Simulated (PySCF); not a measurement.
C4H3F3Si.
Bonds: C1–C2 (double), C2–F3, C2–C4, C4–C5 (triple), C5–Si6, Si6–F7, Si6–F8. Hydrogens: H9, H10 on C1; H11 on Si6.

Computed, not measured: PySCF 2.14.0, PBE0-D3(BJ)/def2-SVP geometry optimisation, gas phase.

Task: List the bond lengths and angles at this level.

Result: 
```
          bond  length (Å)
         C1=C2       1.335
         C2–F3       1.334
         C2–C4       1.426
         C4≡C5       1.220
        C5–Si6       1.814
Si6–F7, Si6–F8       1.609
         C1–H9       1.089
        C1–H10       1.091
       Si6–H11       1.473
```

Bonds in one row agree within 0.01 Å and their mean is given. A selection of angles:
```
    angle  degrees
 C1–C2–F3    121.1
 C1–C2–C4    124.7
 F3–C2–C4    114.2
 C2–C4–C5    179.3
C4–C5–Si6    178.2
C5–Si6–F7    109.4
F7–Si6–F8    106.7
```

The C–C distances run from 1.220 Å (C4≡C5, drawn triple) to 1.426 Å (C2–C4, drawn single), a spread of 0.206 Å. Si6 (fluorine-bound silicon) is tetrahedral (angles from 106.7° to 112.8°).

Point group: near Cs, missed by 0.28 Å at most; the miss may be what the optimiser left on a soft mode. Not checked by PBE0-D3(BJ)/def2-SVP frequencies.

Cost: the PBE0-D3(BJ)/def2-SVP geometry optimisation behind this (11 atoms in its input) took 77 s of wall time on one thread of Arm Neoverse V2, with a peak memory of 0.54 GiB. The host was shared with other jobs, which can slow a run.
